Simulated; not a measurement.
Results of a calculation; reference values are marked as such.
Species: Ag2+. Configuration: [Kr] 4d9.

Level of theory: Dirac Kohn-Sham, BLYP, spin-unpolarised, spherical densities, finite nucleus; open shells fill j = l - 1/2 first; Fermi nuclear charge, rms radius 4.5454 fm (a radial shooting solver on a logarithmic mesh with Libxc functionals).

Energy parts (hartree):
| part | energy |
|---|---|
| total | -5316.62458 |
| kinetic | 5564.11468 |
| electron-nucleus | -12855.98668 |
| Hartree | 2124.60625 |
| exchange-correlation | -149.35883 |

Orbitals (lengths in bohr, moments of r in powers of bohr; <r^-3> diverges for s and p1/2; r(90%) holds 90 % of the orbital's charge):
orbital  occ.  eigenvalue (hartree)  <r^-3>     <r^2>  r(90%)  small-component weight
1s1/2       2             -931.2759       -  0.001308  0.0558                2.96e-02
2s1/2       2             -137.7960       -   0.02140   0.208                6.20e-03
2p1/2       2             -128.1281       -   0.01599   0.187                6.22e-03
2p3/2       4             -121.6816    3496   0.01732   0.194                5.97e-03
3s1/2       2             -25.93396       -    0.1554   0.543                1.75e-03
3p1/2       2             -22.08754       -    0.1508   0.543                1.69e-03
3p3/2       4             -20.95007   627.3    0.1599   0.558                1.62e-03
3d3/2       4             -14.13543   96.39    0.1409   0.545                1.51e-03
3d5/2       6             -13.90632   90.73    0.1437   0.549                1.49e-03
4s1/2       2              -4.31455       -    0.9369    1.32                4.45e-04
4p1/2       2              -3.09998       -     1.087    1.44                3.88e-04
4p3/2       4              -2.91018   104.6     1.156    1.49                3.68e-04
4d3/2       4              -1.07104   9.829     2.042    2.06                2.27e-04
4d5/2       5              -1.04835   9.134     2.096    2.09                2.22e-04

The highest occupied level is 4d5/2 at -28.527 eV. The density falls to 0.001 e/bohr^3 at r = 3.32 bohr. For comparison, the ionisation energy in NIST's Atomic Spectra Database is 34.8 eV (semi-empirical). In exact Kohn-Sham theory the highest level is minus the ionisation energy, but local and semilocal functionals leave it too shallow, through self-interaction and a potential that decays too fast; potentials with the right tail come closer. Summed over all electrons, <r^2> = 30.14 bohr^2, which gives a Langevin (diamagnetic) susceptibility term of -23.9 x 10^-6 cm^3/mol.

Beside tabulated values, note that spin-unpolarised runs miss the spin-polarisation part of the exchange energy of open shells.

The run behind this took 0.14 s on one thread (processor not recorded).
